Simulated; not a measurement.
A set of 12 reactions (isomerisation), with CCSD(T)/CBS values in kJ/mol:

```tsv
reaction	ΔE
`[OH][Al]([F])[CH2][SiH3]` → `O[SiH]([AlH2])CF`	396.5
`C=NC=O` → `N=C=CO`	91.3
`C[Si](N)(F)BO` → `C[SiH2]OB(N)F`	-170.6
`C1CCOC1` → `CC1(C)CO1`	53.6
`C=C=CN=C` → `N#CC1CC1`	-139.4
`NC=C=C=O` → `C=C(O)C#N`	-53.2
`CB(C)C=O` → `BCC1CO1`	156.5
`BOCO[SiH3]` → `OCBO[SiH3]`	-47.2
`CC(F)(F)[SiH2]F` → `CC[Si](F)(F)F`	-470.5
`NC=C=C=O` → `CC(=O)C#N`	-85.2
`CC[Si]OC` → `OC1([SiH3])CC1`	98.1
`CC(F)=C=N` → `NC1=C(F)C1`	112.1
```

Program: an electronic-structure code. Geometries: PBE0-D4/def2-TZVP. ΔE: electronic, gas phase. CCSD(T)/CBS adds triple-zeta CCSD(T) − MP2 to the extrapolated MP2 energy (def2 sets, frozen cores). This one scheme is used for every species. Functionals use def2-TZVPP. B3LYP here is the variant with VWN-RPA as its local correlation; programs differ in this. Each species was taken in one conformer, which may not be the lowest.

Q: Give the mean, mean absolute and largest difference (level minus CCSD(T)/CBS, kJ/mol) for: PBE-D4, PBE0-D4, B3LYP-D4, ωB97X-V, PBE, r2SCAN, PBE0, B3LYP, CCSD(T)/def2-TZVPP, HF/def2-QZVPP, MP2/def2-QZVPP, SCS-MP2/def2-QZVPP, HF/CBS(def2), MP2/CBS(def2). (Estimate.)

A: The calculation gave: 
```csv
level,mean,mean absolute,largest
PBE-D4,10.2,21.4,57.2
PBE0-D4,3.4,14.5,40.9
B3LYP-D4,10.8,15.1,36.1
ωB97X-V,-1.0,10.4,26.6
PBE,9.9,21.5,58.1
r2SCAN,7.5,15.0,51.7
PBE0,3.1,15.0,41.5
B3LYP,10.3,15.6,37.8
CCSD(T)/def2-TZVPP,-0.5,3.7,-8.7
HF/def2-QZVPP,-2.6,12.3,-33.0
MP2/def2-QZVPP,-3.6,10.5,-28.2
SCS-MP2/def2-QZVPP,-3.5,6.9,-20.9
HF/CBS(def2),-2.6,12.3,-32.9
MP2/CBS(def2),-3.3,10.8,-26.4
```

The largest T1 diagnostic in the set is 0.019, for `NC=C=C=O` (customary mark 0.02).

CCSD(T)/CBS is a level of theory with its own doubt, and the functionals carry their triple-zeta basis error, so these figures describe this set and don't rank the functionals.

Wall times of runs on species here (7 to 13 atoms): PBE-D4/def2-TZVPP single point (23 runs), 1.4 to 8.5 s each on 2 to 4 threads, plus one NVIDIA H100 GPU for 2 of the runs; CCSD(T)/def2-TZVPP single point (23 runs), 4.6 s to 5.6 min each on 2 to 4 threads, plus one NVIDIA H100 GPU for 3 of the runs. They ran on various AMD EPYC, Arm Neoverse and Intel Xeon processors (where recorded). Some hosts and some GPUs were shared with other jobs. The program was a development build.
